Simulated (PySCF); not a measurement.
Input for PySCF:
```python
from pyscf import gto, scf, dft

mol = gto.M(
    atom='''
N    -0.00000000   -0.00000000   -0.99436149
P     0.00000000    0.00000000    0.46403536
''',
    basis='6-31g*',
    verbose=4,
)

mf = dft.RKS(mol)
mf.xc = 'pbe'
mf.kernel()
mo_i, mo_e, stable_i, stable_e = mf.stability(internal=True, external=True, return_status=True, nroots=6, tol=1e-6)
print('internally stable:', stable_i, ' externally stable:', stable_e)
if not stable_e:
    umf = mf.to_uhf() if not hasattr(mf, 'xc') else mf.to_uks()
    umf.scf_summary = {}
    umf.kernel(umf.make_rdm1(mo_e, umf.mo_occ))
```

Task: Predict the HOMO energy from PBE/6-31G* run with PySCF.

Result: -7.46 eV

Task: What HOMO-LUMO gap does PBE/6-31G* give?

Result: 4.58 eV

Task: Give the nuclear repulsion energy at the level PBE/6-31G*.

Result: 38.0991 Eh

Task: Give the Mulliken (on the basis functions themselves) charges in atom order at the level PBE/6-31G*.

Result: N1 -0.29, P2 0.29

Task: What total energy does PBE/6-31G* give?

Result: -395.8223 Eh

Task: Give the number of basis functions at the level PBE/6-31G*.

Result: 32
